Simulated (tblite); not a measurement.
Species: C6H9O2 (charge -1).
Bonds: C1–C2, C2–C3, C3–C4, C4–O5 (double), C4–O6, C3–C7, C7–C8, C3–C8. Hydrogens: H9, H10, H11 on C1; H12, H13 on C2; H14, H15 on C7; H16, H17 on C8.
Bond orders are those of one Lewis drawing.

Computed with GFN2-xTB (tblite), gas phase: Langevin dynamics at 200 K from the optimised GFN2-xTB geometry, time step 0.5 fs, friction 0.01 fs⁻¹, 2000 steps.

Start geometry:
```
atom  x, y, z in Å
C1      2.026   -0.069    0.238
C2      0.708    0.392    0.852
C3     -0.473   -0.094    0.041
C4     -0.742   -1.648    0.086
O5     -0.056   -2.288    0.896
O6     -1.618   -2.056   -0.688
C7     -0.802    0.620   -1.238
C8     -1.692    0.779   -0.046
H9      2.029   -1.155    0.211
H10     2.128    0.307   -0.779
H11     2.878    0.276    0.827
H12     0.692    1.487    0.930
H13     0.628   -0.028    1.859
H14    -0.192    1.464   -1.544
H15    -1.171    0.013   -2.053
H16    -2.651    0.282   -0.075
H17    -1.699    1.731    0.474
```

The statistics below take the 31 frames saved every 25 fs from 250 to 1000 fs; their kinetic temperature (all 3N coordinates) averages 183 K.

Problem. Give the mean, spread and extremes of the bond lengths.

Solution. 
```tsv
bond	start (Å)	mean (Å)	standard deviation (Å)	shortest (Å)	longest (Å)
C1–C2	1.526	1.538	0.026	1.493	1.587
C2–C3	1.513	1.520	0.018	1.479	1.564
C3–C4	1.578	1.587	0.037	1.497	1.684
C4=O5	1.239	1.237	0.016	1.202	1.270
C4–O6	1.238	1.236	0.017	1.201	1.275
C3–C7	1.501	1.504	0.023	1.457	1.550
C7–C8	1.496	1.499	0.019	1.462	1.543
C3–C8	1.503	1.505	0.024	1.452	1.546
C1–H9	1.087	1.089	0.020	1.047	1.125
C1–H10	1.090	1.092	0.033	1.016	1.152
C1–H11	1.091	1.092	0.019	1.050	1.124
C2–H12	1.099	1.099	0.021	1.063	1.138
C2–H13	1.093	1.094	0.021	1.055	1.146
C7–H14	1.085	1.087	0.020	1.040	1.141
C7–H15	1.081	1.086	0.037	1.019	1.168
C8–H16	1.081	1.079	0.019	1.047	1.110
C8–H17	1.085	1.090	0.020	1.055	1.133
```

Problem. Give the same statistics for bond angles, one of each kind among heavy atoms.

Solution. 
| angle | start (°) | mean (°) | standard deviation (°) | smallest (°) | largest (°) |
| --- | --- | --- | --- | --- | --- |
| C1–C2–C3 | 111.2 | 111.9 | 3.6 | 105.5 | 119.7 |
| C2–C3–C4 | 115.7 | 116.3 | 4.0 | 108.6 | 124.4 |
| C2–C3–C7 | 118.4 | 117.9 | 4.1 | 111.5 | 126.4 |
| C2–C3–C8 | 118.5 | 118.0 | 3.2 | 111.2 | 127.4 |
| C4–C3–C7 | 117.1 | 116.3 | 2.6 | 111.0 | 121.7 |
| C4–C3–C8 | 115.8 | 116.3 | 3.9 | 109.2 | 125.8 |
| C7–C3–C8 | 59.8 | 59.7 | 1.2 | 57.4 | 62.4 |
| C3–C4–O5 | 115.6 | 115.5 | 2.8 | 110.4 | 121.3 |
| C3–C4–O6 | 115.3 | 115.3 | 2.6 | 110.0 | 120.0 |
| O5–C4–O6 | 129.1 | 129.1 | 2.4 | 125.3 | 135.3 |
| C3–C7–C8 | 60.2 | 60.2 | 1.3 | 57.6 | 62.3 |

Problem. How far does each atom move about its mean position (frames aligned on the start, all atoms weighted alike), and what rms force does it feel?

Solution. 
```
atom  rms displacement (Å)  rms force (eV/Å)
  C1                  0.08              1.43
  C2                  0.08              1.39
  C3                  0.08              1.23
  C4                  0.08              1.50
  O5                  0.16              1.16
  O6                  0.19              1.24
  C7                  0.08              1.62
  C8                  0.08              1.30
  H9                  0.20              0.77
 H10                  0.22              1.14
 H11                  0.20              0.71
 H12                  0.19              0.71
 H13                  0.15              0.69
 H14                  0.16              0.72
 H15                  0.14              1.26
 H16                  0.15              0.72
 H17                  0.15              0.68
```

The displacements run from 0.08 to 0.22 Å, the largest at H10.

Problem. Follow the torsions C1–C2–C3–C4 and C2–C3–C4–O5 through every second one of these frames.

Solution. 
```json
{"t (fs)": "250", "C1–C2–C3–C4 (°)": "78", "C2–C3–C4–O5 (°)": "0"}
{"t (fs)": "300", "C1–C2–C3–C4 (°)": "66", "C2–C3–C4–O5 (°)": "0"}
{"t (fs)": "350", "C1–C2–C3–C4 (°)": "73", "C2–C3–C4–O5 (°)": "-5"}
{"t (fs)": "400", "C1–C2–C3–C4 (°)": "80", "C2–C3–C4–O5 (°)": "-12"}
{"t (fs)": "450", "C1–C2–C3–C4 (°)": "70", "C2–C3–C4–O5 (°)": "-11"}
{"t (fs)": "500", "C1–C2–C3–C4 (°)": "72", "C2–C3–C4–O5 (°)": "-5"}
{"t (fs)": "550", "C1–C2–C3–C4 (°)": "71", "C2–C3–C4–O5 (°)": "-4"}
{"t (fs)": "600", "C1–C2–C3–C4 (°)": "73", "C2–C3–C4–O5 (°)": "-8"}
{"t (fs)": "650", "C1–C2–C3–C4 (°)": "86", "C2–C3–C4–O5 (°)": "-20"}
{"t (fs)": "700", "C1–C2–C3–C4 (°)": "78", "C2–C3–C4–O5 (°)": "-20"}
{"t (fs)": "750", "C1–C2–C3–C4 (°)": "74", "C2–C3–C4–O5 (°)": "-20"}
{"t (fs)": "800", "C1–C2–C3–C4 (°)": "75", "C2–C3–C4–O5 (°)": "-11"}
{"t (fs)": "850", "C1–C2–C3–C4 (°)": "65", "C2–C3–C4–O5 (°)": "4"}
{"t (fs)": "900", "C1–C2–C3–C4 (°)": "70", "C2–C3–C4–O5 (°)": "0"}
{"t (fs)": "950", "C1–C2–C3–C4 (°)": "61", "C2–C3–C4–O5 (°)": "4"}
{"t (fs)": "1000", "C1–C2–C3–C4 (°)": "78", "C2–C3–C4–O5 (°)": "-4"}
```

Largest departure from the start value over all these frames: C1–C2–C3–C4 17° (start 69°), C2–C3–C4–O5 32° (start 8°).

Problem. How widely does the potential energy scatter, against a harmonic estimate?

Solution. Mean 0.38 eV above the start, standard deviation 0.059 eV, range 0.25 to 0.49 eV. For 45 classical harmonic modes at 200 K the canonical values are 45kT/2 = 0.39 eV and kT·√(45/2) = 0.082 eV.

The run is classical and short, so these are rough statistics of one trajectory.

What follows is the cost of the whole dynamics run. On an Intel Xeon Platinum 8488C with one thread (shared host), this took 10 s and 0.18 GiB of memory at its peak.
